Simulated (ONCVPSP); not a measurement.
PBE ONCV dataset for antimony, scalar-relativistic all-electron reference.

antimony, optimised norm-conserving Vanderbilt (ONCV), made with ONCVPSP 4.0.1 (PBE, scalar-relativistic). Core [Kr] 4d10, reference 5s2 5p2 (charge +1). Waves: 5s: rc 1.50 bohr, ncon 4, nbas 7, qcut 4.3 1/bohr, 2 projectors, debl 2.7 Ha; 5p: rc 1.70 bohr, ncon 3, nbas 6, qcut 3.9 1/bohr, 2 projectors, debl 0.9 Ha. Local part: polynomial inside 1.25 bohr (lpopt 5, dvloc0 0 Ha). Core correction: Teter function, fcfact 5.75, rcfact 1.3.

All-electron outer shells of the reference configuration (PBE, scalar-relativistic, ld1.x):

```tsv
shell	level (eV)	outermost node (bohr)	outermost maximum (bohr)
4p	-110.31	0.39	0.76
4d	-42.01	0.38	0.84
5s	-20.64	0.95	1.88
5p	-11.99	1.04	2.24
```

Task: Is a potential produced?

Result: No. ONCVPSP 4.0.1 stopped with "optimize: ERROR ps0norm > uunorm, code will stop": the continuity conditions at rc already need more norm inside rc than the all-electron wave has, so norm conservation cannot be met. It happened in the s channel.

Run time: the ONCVPSP run behind this lasted 0.33 s of wall time on one thread (processor not recorded).
